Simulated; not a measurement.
Correlation energies from several functionals, in hartree. Species: Sb44+ [He] 2s2 2p3; Fe3+ [Ar] 3d5; Bk69+ [Ar] 3d10. Calculated with a radial shooting solver on a logarithmic mesh with Libxc functionals: non-relativistic Kohn-Sham, PBE, spin-polarised, spherical densities, point nucleus. Every spin shell is full or empty, so the densities are truly spherical. Functionals are evaluated on that one density, not self-consistently.

[
 {"functional": "PW92", "Sb44+": "-0.84488", "Fe3+": "-2.0229", "Bk69+": "-3.8675"},
 {"functional": "VWN5", "Sb44+": "-0.84737", "Fe3+": "-2.0332", "Bk69+": "-3.8780"},
 {"functional": "Wigner", "Sb44+": "-0.30026", "Fe3+": "-1.1359", "Bk69+": "-1.5656"},
 {"functional": "LYP", "Sb44+": "-0.28922", "Fe3+": "-1.0527", "Bk69+": "-1.5880"},
 {"functional": "PW91", "Sb44+": "-0.30127", "Fe3+": "-1.1228", "Bk69+": "-1.9592"},
 {"functional": "OP (B88)", "Sb44+": "-0.29519", "Fe3+": "-1.0195", "Bk69+": "-1.6049"},
 {"functional": "SCAN", "Sb44+": "-0.23907", "Fe3+": "-1.0187", "Bk69+": "-1.6825"},
 {"functional": "B95", "Sb44+": "-0.39795", "Fe3+": "-1.2262", "Bk69+": "-2.5596"}
]

Timing: 3 timed runs behind this took 0.23 to 0.26 s of wall time each, on one thread (processor not recorded).
